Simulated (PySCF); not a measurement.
Another site gives an ion 66918.32 eV lower (`O[SiH2]Br`) at the level CAM-B3LYP-D3(BJ)/def2-TZVPD (PySCF).

Excitations are Tamm–Dancoff values on a coarser integration grid.

Z-matrix (Å, degrees):
```
Si
O 1 1.6434
H 2 0.9604 1 117.41
H 1 1.4765 2 106.74 3 -166.01
H 1 1.4855 4 109.89 2 120.41
C 1 1.8794 4 112.41 5 119.16
H 6 1.0909 1 110.42 4 60.61
H 6 1.0951 7 106.61 1 123.33
O 6 1.4377 7 105.84 8 118.55
H 9 0.9615 6 109.12 7 -167.81
```
Charge 0, multiplicity 1.

Problem. Give the S1 oscillator strength, dipole moment, S1 excitation (TDA), HOMO–LUMO gap and LUMO at the level PySCF with TPSSh-D3(BJ)/def2-TZVPD // CAM-B3LYP-D3(BJ)/def2-TZVPD.

Solution. 
```
Quantity                   Value
----------------------  --------
S1 oscillator strength     0.005
dipole moment             1.51 D
S1 excitation (TDA)      5.80 eV
HOMO–LUMO gap            6.30 eV
LUMO                    -0.44 eV
```
